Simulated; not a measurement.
Results at the PBE0-D4/def2-TZVP geometry: HOMO–LUMO gap (ωB97M-V/def2-TZVPP) 8.82 eV; LUMO energy (PBE0/def2-TZVPP) -1.85 eV; size of the dipole moment (B3LYP/def2-TZVPP) 0.66 D.

(1) Which molecule gave them?
A. `[SiH3][Si]1([SiH3])BC1`
B. `O[CH2][AlH][Cl]`
C. `O[Si@@H](F)[C@@H]1CO1`
D. `[SiH3]B1C[SiH]1[SiH3]`

Answers

(1) A. The others give `[SiH3]B1C[SiH]1[SiH3]`: 8.64, -2.01, 1.46; `O[CH2][AlH][Cl]`: 10.18, -1.41, 1.71; `O[Si@@H](F)[C@@H]1CO1`: 12.58, 0.29, 2.50.

B3LYP here is the variant with VWN-RPA as its local correlation; programs differ in this.

Wall-clock time of a run on species here: PBE0-D4/def2-TZVP vibrational analysis, 94 s. It ran on 2 threads of Intel Xeon at 2.6 GHz. Shared host; development build.
